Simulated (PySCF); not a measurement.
Structure from NMR data

An unknown has the formula C$_{2}$H$_{14}$NPSi$_{4}$. Its calculated NMR data are:

$^{1}$H NMR (400 MHz, computed): δ 5.16 (m, 1H), 5.06 (m, 1H), 4.21 (m, 1H), 4.01 (m, 1H), 3.87 (m, 1H), 3.53 (m, 1H), 3.32 (m, 1H), 2.31 (m, 1H), 1.05 (m, 2H), 0.25 (d, 3H), -0.78 (br s, 1H).

$^{13}$C{$^{1}$H} NMR (computed): δ 31.8, -8.9.

No solvent, equivalent nuclei averaged, no relativistic terms, one computed conformer. GFN2-xTB geometry; GIAO PBE0/pcSseg-1 shieldings; PySCF 2.14.0 with density-fitted response routines.

Shifts are taken against calculated references (same method and geometry level): $^{1}$H, $^{13}$C vs TMS.

**Question.** Choose the structure that fits.
A. C[Si@@H]1[SiH2]NC[SiH2][Si@@H]1P
B. CC[Si@]1(N)[SiH2][Si@@H](P)[SiH2]1
C. CC[Si@]1(N)[SiH2][Si@H](P)[SiH2]1
D. C[Si@@H]1[SiH2][Si@@H](C)[Si]1(N)P
E. CN1C[Si]([SiH3])([SiH3])[Si@H]1P
F. C[Si@@H]1[SiH2][Si@H](C)[Si@@]1(N)P

**Answer.** A. 

1. 2 carbon signals for 2 carbons: no two carbons are equivalent.
2. Carbon types of the structure: 1 × CH2, 1 × CH3, leaving 9 H on heteroatoms.
3. δC 31.8: sp3 CH2 bonded to N and Si; the inductive effect lowers its shielding.
4. δC -8.9: methyl carbon bonded to Si; an electropositive neighbour leaves it electron-rich and shielded.
5. δH 3.32, 2.31: hydrogen on an sp3 CH2 bonded to N and Si; its carbon carries N, an electronegative neighbour.
6. δH 0.25: hydrogen on a methyl carbon bonded to Si; an electropositive neighbour shields it, as in TMS itself.
7. δH -0.78: hydrogen on a nitrogen bonded to C, Si, in a 6-membered ring; exchangeable; this is the value without hydrogen bonding to other molecules.

The others: CC[Si@]1(N)[SiH2][Si@H](P)[SiH2]1 would give 6 signals for carbon-bound and other non-exchanging H, not 10; CC[Si@]1(N)[SiH2][Si@@H](P)[SiH2]1 would give 6 signals for carbon-bound and other non-exchanging H, not 10; CN1C[Si]([SiH3])([SiH3])[Si@H]1P would give 7 signals for carbon-bound and other non-exchanging H, not 10; C[Si@@H]1[SiH2][Si@@H](C)[Si]1(N)P would give 7 signals for carbon-bound and other non-exchanging H, not 10; C[Si@@H]1[SiH2][Si@H](C)[Si@@]1(N)P would give 1 carbon signal, not 2.

OH/NH shifts are gas-phase values; hydrogen bonding in solution moves them, usually downfield. Splittings by $^{31}$P in the carbon and heteronuclear signals aren't shown, as no couplings were computed. Shifts are as computed. Against solution values, carbons near 30 ppm lie about +3 ppm off and those near 130 ppm about +5 ppm. Of 1309 compounds with measured shifts, 239 miss one by over three times the rms of a fit or turn the order of signals round; such compounds aren't used in these exercises. No couplings were computed; multiplicities are counted from neighbouring protons, with m where these are inequivalent, close in shift, in a saturated or five-membered ring or joined by F or P, and br s for small geminal =CH2 splittings.

Timing: 6 timed runs behind this (PBE0/pcSseg-1 NMR shielding; inputs of 22 atoms) took 68 s to 2.2 min of wall time each (median 92 s), on one thread of Arm Neoverse N1 or Arm Neoverse V1. The hosts were shared, so the times are rough.
